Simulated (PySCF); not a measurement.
MRb for M along the halogens

CCSD(T) with double-zeta basis sets in PySCF, for the lowest determinant that a PBE0 search found; no spin–orbit coupling. De refers to high-spin ground-configuration atoms.

```csv
M,basis,"reference, frozen orbitals",state (unpaired electrons),Re (Å),ωe (cm⁻¹),De (eV)
F,def2-SVP,"RHF, 1",singlet (closed shell),2.322,399,3.95
Br,def2-SVP,"RHF, 9",singlet (closed shell),3.013,175,3.47
I,def2-SVP,"RHF, 4",singlet (closed shell),3.260,137,3.04
At,def2-SVP,"RHF, 4",singlet (closed shell),3.351,120,2.87
```

(1) The row for M = Cl is missing. Estimate Re, ωe and De as the mean of the rows for F and Br, and compare with the calculation.

Correlated steps freeze the inner cores (1 to 9 orbitals); shallow outer-core shells are correlated. Correlated levels converge slowly with the basis: in double zeta they bind strong bonds too weakly, by up to about 1 eV, and carry superposition errors of some tenths. Spin–orbit coupling is left out, which matters for elements this heavy, above all for dissociation energies. Where the molecule has an RHF reference, its open-shell atoms are computed with UHF.

## Answers

(1) The means are 2.667 Å, 287 cm⁻¹ and 3.71 eV. RHF-CCSD(T) in def2-SVP gives RbCl as a singlet (closed shell) with Re = 2.832 Å, ωe = 248 cm⁻¹, De = 3.59 eV, so the estimate is off by -16.5 pm, +16 % and +0.12 eV.
